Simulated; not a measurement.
The numbers below are computed, except where a source is named.
Initial-state core-level shifts of neutral lawrencium when its valence configuration changes from [Rn] 5f14 7s2 7p1. Code: a radial shooting solver on a logarithmic mesh with Libxc functionals. Model: Dirac Kohn-Sham, LDA (Slater exchange, Perdew-Wang correlation), spin-unpolarised, spherical densities, finite nucleus; open shells fill j = l - 1/2 first; Fermi nuclear charge, rms radius 5.95 fm (estimated from 0.836 A^(1/3) + 0.57 fm). Shifts are changes of the shell-averaged eigenvalues in eV (positive: less bound); the change of the density at the nucleus, which sets a Mossbauer isomer shift, is in e/bohr^3, on a base of 1.567e+07.

valence                    3d       4s       4f      6p  density at nucleus
5f13 6d1 7s2 7p1       -6.357   -6.339   -6.366  -3.006                +371
5f12.5 6d1 7s2 7p1.5  -10.964  -10.922  -10.962  -5.686                +657
5f13 7s2 7p2           -9.046   -9.017   -9.042  -5.542                +564
5f12.5 6d1 7s1.5 7p2  -11.525  -11.485  -11.524  -6.226                +438
5f14 6d1 7s1 7p1       +1.025   +1.019   +1.019  +1.013                -471
5f13.5 6d1 7s1.5 7p1   -2.545   -2.542   -2.556  -0.952                 -74
5f13 6d1 7s1.5 7p1.5   -6.941   -6.924   -6.950  -3.573                +172
5f13.5 6d0.5 7s2 7p1   -3.158   -3.152   -3.165  -1.541                +184
5f11.5 6d2 7s2 7p1.5  -17.725  -17.624  -17.693  -8.429               +1051

Timing: 10 timed runs behind this needed 0.2 to 0.23 s of wall time each (median 0.22 s), on one thread (processor not recorded).
